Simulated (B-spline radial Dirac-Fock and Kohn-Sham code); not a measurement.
# 1s emission of Bk

System: neutral berkelium in the configuration [Rn] 5f7 6d2 7s2 (an excited configuration).

The computed values come from a B-spline atomic structure program: a relativistic independent-particle model: LDA orbitals of the hole state, radiative multipoles to third order, Auger rates from the Coulomb interaction with a continuum orbital, Dirac-Fock energies.

| line | multipole | energy (eV) | width (meV) | share (%) |
| --- | --- | --- | --- | --- |
| K-L1 | M1 | 106282.3 | 193 | 0.172 |
| Kα2 (K-L2) | E1 | 107178.4 | 33900 | 30.2 |
| Kα1 (K-L3) | E1 | 112114.3 | 52900 | 47.2 |
| K-M1 | M1 | 124994.0 | 62.3 | 0.0555 |
| Kβ3 (K-M2) | E1 | 125400.5 | 6080 | 5.42 |
| Kβ1 (K-M3) | E1 | 126562.9 | 12100 | 10.8 |
| Kβ5'' (K-M4) | E2 | 127192.9 | 242 | 0.215 |
| Kβ5' (K-M5) | E2 | 127418.6 | 267 | 0.238 |
| K-N1 | M1 | 129792.9 | 18.6 | 0.0166 |
| Kβ2'' (K-N2) | E1 | 129979.8 | 1540 | 1.38 |
| Kβ2' (K-N3) | E1 | 130293.6 | 3230 | 2.88 |
| K-N4 | E2 | 130588.6 | 74.0 | 0.0659 |
| K-N5 | E2 | 130645.2 | 82.2 | 0.0732 |
| K-O2 | E1 | 131220.7 | 394 | 0.351 |
| K-O3 | E1 | 131298.6 | 821 | 0.731 |
| K-O4 | E2 | 131414.8 | 16.8 | 0.0149 |
| K-O5 | E2 | 131426.6 | 18.5 | 0.0165 |
| K-P2 | E1 | 131520.4 | 72.9 | 0.0650 |
| K-P3 | E1 | 131534.1 | 138 | 0.123 |

The listed lines hold 100.0 % of the radiative rate. The radiative width is 112 eV in the length form and 115 eV in the velocity form; the two differ because the transition energies are not eigenvalue differences of the potential that gave the orbitals. Kα2/Kα1 is 0.641 and Kβ/Kα is 0.290.
